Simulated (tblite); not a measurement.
Species: C₆H₁₃NOSi.
SMILES with atom numbers: `[CH3:1][CH2:2][CH2:3][NH:4][Si@@H:5]1[CH:6]=[CH:7][CH2:8][O:9]1` (hydrogens: H10, H11, H12 on C1; H13, H14 on C2; H15, H16 on C3; H17 on N4; H18 on Si5; H19 on C6; H20 on C7; H21, H22 on C8)

Computed with GFN2-xTB (tblite), gas phase: L-BFGS steps from a force-field or distance-geometry start until the largest atomic force falls under 0.01 eV/Å.

Step 71: E = -768.0293 eV
```
atom  x, y, z in Å  |  force x, y, z in eV/Å
C1      3.1469   -0.7295    0.3721   -0.005   0.054   0.001
C2      2.7627    0.7260    0.1220    0.012   0.039   0.000
C3      1.3906    0.8905   -0.5335   -0.002  -0.013   0.004
N4      0.3209    0.4609    0.3394   -0.022  -0.013  -0.011
Si5    -1.3353    0.8289    0.0834   -0.023  -0.040   0.000
C6     -2.4096   -0.3227    1.1109    0.010  -0.011   0.018
C7     -3.2167   -0.9664    0.2808   -0.013   0.012   0.023
C8     -3.0706   -0.6113   -1.1669    0.009  -0.009   0.008
O9     -2.0628    0.3505   -1.3196    0.024  -0.018  -0.042
H10     4.1277   -0.7763    0.8382    0.032  -0.017  -0.008
H11     3.1818   -1.2871   -0.5607   -0.019   0.011  -0.026
H12     2.4392   -1.2149    1.0385   -0.016  -0.026   0.030
H13     3.5104    1.1769   -0.5317    0.019   0.043  -0.028
H14     2.7706    1.2734    1.0658   -0.034  -0.014   0.026
H15     1.2152    1.9433   -0.7699    0.008  -0.025   0.029
H16     1.3743    0.3370   -1.4836    0.020  -0.032  -0.003
H17     0.5392   -0.4249    0.7712   -0.003  -0.007  -0.023
H18    -1.5118    2.2742    0.1520    0.017  -0.010   0.022
H19    -2.4091   -0.4858    2.1744   -0.016   0.025  -0.024
H20    -3.9527   -1.7154    0.5358    0.006   0.030   0.038
H21    -4.0096   -0.2071   -1.5652   -0.010   0.019  -0.002
H22    -2.8118   -1.5010   -1.7557    0.007   0.003  -0.031
```

Step 72: E = -768.0301 eV
```
atom  x, y, z in Å  |  force x, y, z in eV/Å
C1      3.1537   -0.7288    0.3724   -0.006   0.042   0.011
C2      2.7630    0.7259    0.1277   -0.012   0.048  -0.010
C3      1.3942    0.8894   -0.5354   -0.024  -0.015  -0.003
N4      0.3190    0.4552    0.3287   -0.008  -0.026  -0.005
Si5    -1.3370    0.8284    0.0773    0.002  -0.044  -0.030
C6     -2.4092   -0.3184    1.1109    0.017  -0.034   0.008
C7     -3.2215   -0.9619    0.2857   -0.004   0.006   0.006
C8     -3.0788   -0.6115   -1.1636    0.000   0.005   0.000
O9     -2.0700    0.3486   -1.3233    0.027  -0.026  -0.015
H10     4.1281   -0.7684    0.8545    0.006  -0.034  -0.026
H11     3.2075   -1.2808   -0.5646   -0.020   0.039   0.020
H12     2.4389   -1.2238    1.0257    0.009  -0.014   0.006
H13     3.5126    1.1840   -0.5194    0.014   0.045  -0.013
H14     2.7583    1.2691    1.0742   -0.012  -0.024   0.022
H15     1.2172    1.9423   -0.7690    0.014  -0.023   0.025
H16     1.3848    0.3389   -1.4872    0.019  -0.034  -0.011
H17     0.5331   -0.4364    0.7511   -0.001  -0.008  -0.018
H18    -1.5070    2.2738    0.1461    0.012  -0.001   0.019
H19    -2.3983   -0.4855    2.1730   -0.031   0.037   0.000
H20    -3.9576   -1.7100    0.5435    0.009   0.032   0.044
H21    -4.0175   -0.2058   -1.5609   -0.016   0.012  -0.004
H22    -2.8238   -1.5049   -1.7495    0.006   0.020  -0.026
```

Step 73: E = -768.0307 eV
```
atom  x, y, z in Å  |  force x, y, z in eV/Å
C1      3.1564   -0.7270    0.3708   -0.044   0.099   0.019
C2      2.7631    0.7276    0.1294   -0.037   0.036  -0.010
C3      1.3944    0.8888   -0.5337   -0.037  -0.015  -0.014
N4      0.3184    0.4557    0.3296    0.001  -0.049   0.015
Si5    -1.3380    0.8266    0.0779    0.038  -0.020  -0.051
C6     -2.4142   -0.3144    1.1111    0.041  -0.048  -0.007
C7     -3.2264   -0.9577    0.2865    0.001  -0.011  -0.023
C8     -3.0765   -0.6131   -1.1634   -0.023   0.013  -0.024
O9     -2.0612    0.3401   -1.3253    0.017  -0.035   0.006
H10     4.1322   -0.7672    0.8430    0.104  -0.027   0.014
H11     3.2006   -1.2788   -0.5634   -0.012  -0.001  -0.070
H12     2.4506   -1.2220    1.0301   -0.058  -0.038   0.053
H13     3.5110    1.1877   -0.5180    0.017   0.053   0.001
H14     2.7522    1.2683    1.0769    0.017  -0.016   0.028
H15     1.2158    1.9408   -0.7683    0.017  -0.011   0.015
H16     1.3867    0.3355   -1.4832    0.012  -0.031  -0.033
H17     0.5284   -0.4421    0.7408    0.008  -0.018  -0.004
H18    -1.5042    2.2719    0.1522    0.000   0.004   0.010
H19    -2.3983   -0.4849    2.1710   -0.048   0.044   0.058
H20    -3.9635   -1.7049    0.5433    0.006   0.032   0.047
H21    -4.0107   -0.2004   -1.5644   -0.024   0.000  -0.010
H22    -2.8271   -1.5112   -1.7453    0.005   0.040  -0.018
```

Step 74: E = -768.0317 eV
```
atom  x, y, z in Å  |  force x, y, z in eV/Å
C1      3.1586   -0.7257    0.3717   -0.031   0.042   0.012
C2      2.7628    0.7287    0.1316   -0.034   0.020  -0.008
C3      1.3950    0.8879   -0.5348   -0.029  -0.018  -0.012
N4      0.3174    0.4522    0.3253    0.010  -0.046   0.008
Si5    -1.3384    0.8260    0.0742    0.042  -0.009  -0.051
C6     -2.4122   -0.3138    1.1110    0.034  -0.039  -0.017
C7     -3.2274   -0.9562    0.2886    0.011  -0.013  -0.023
C8     -3.0808   -0.6125   -1.1621   -0.024   0.012  -0.024
O9     -2.0644    0.3391   -1.3275    0.012  -0.033   0.017
H10     4.1320   -0.7644    0.8525    0.053  -0.027  -0.006
H11     3.2136   -1.2752   -0.5656   -0.018   0.031  -0.013
H12     2.4475   -1.2272    1.0236   -0.013  -0.004   0.014
H13     3.5119    1.1916   -0.5133    0.001   0.046   0.018
H14     2.7478    1.2659    1.0812    0.017  -0.011   0.014
H15     1.2165    1.9402   -0.7673    0.010  -0.009   0.008
H16     1.3901    0.3357   -1.4853    0.015  -0.022  -0.024
H17     0.5256   -0.4480    0.7320    0.010  -0.019  -0.002
H18    -1.5014    2.2720    0.1484   -0.001  -0.004   0.009
H19    -2.3936   -0.4827    2.1711   -0.049   0.039   0.057
H20    -3.9626   -1.7041    0.5485   -0.002   0.032   0.042
H21    -4.0153   -0.1992   -1.5620   -0.018  -0.003  -0.003
H22    -2.8330   -1.5110   -1.7441    0.001   0.036  -0.017
```

**Question.** Estimate the geometry and energy of step 75. (The exact step hangs on the optimiser's Hessian estimate; all steps are aligned on step 74, rigid shifts and turns removed.)

**Answer.** E = -768.0331 eV, largest force 0.072 eV/Å
```
atom  x, y, z in Å  |  force x, y, z in eV/Å
C1      3.1621   -0.7223    0.3729    0.011  -0.028   0.001
C2      2.7621    0.7314    0.1351   -0.018  -0.012   0.004
C3      1.3958    0.8861   -0.5361   -0.004  -0.022  -0.009
N4      0.3163    0.4460    0.3194    0.025  -0.032  -0.010
Si5    -1.3383    0.8235    0.0684    0.039   0.010  -0.034
C6     -2.4105   -0.3132    1.1108    0.030  -0.016  -0.026
C7     -3.2306   -0.9535    0.2914    0.031  -0.008  -0.016
C8     -3.0876   -0.6119   -1.1606   -0.018   0.007  -0.016
O9     -2.0675    0.3351   -1.3309    0.001  -0.023   0.025
H10     4.1336   -0.7606    0.8627   -0.016  -0.018  -0.031
H11     3.2304   -1.2676   -0.5683   -0.026   0.057   0.036
H12     2.4467   -1.2343    1.0152    0.030   0.042  -0.023
H13     3.5134    1.1997   -0.5058   -0.033   0.029   0.052
H14     2.7408    1.2620    1.0888    0.016   0.005  -0.008
H15     1.2179    1.9389   -0.7656   -0.009  -0.007  -0.006
H16     1.3965    0.3343   -1.4877    0.015  -0.001  -0.007
H17     0.5215   -0.4587    0.7165    0.016  -0.035   0.008
H18    -1.4948    2.2711    0.1434   -0.005  -0.023   0.004
H19    -2.3906   -0.4783    2.1717   -0.045   0.033   0.042
H20    -3.9634   -1.7009    0.5572   -0.024   0.025   0.030
H21    -4.0222   -0.1963   -1.5591   -0.007  -0.007   0.003
H22    -2.8421   -1.5112   -1.7417   -0.010   0.024  -0.022
```

The energy changes by -0.0015 eV. The first-order estimate −F·Δx gives -0.0020 eV and the mean of the old and new forces, exact on a quadratic surface, -0.0014 eV. The step makes an angle of 77° with the force vector and moves no atom by more than 0.019 Å.

The cost below is that of the whole relaxation. Hardware: one thread of an Arm Neoverse N1, shared host with 64 logical CPUs at a one-minute load of 61. Cost: 3.7 s of wall time.
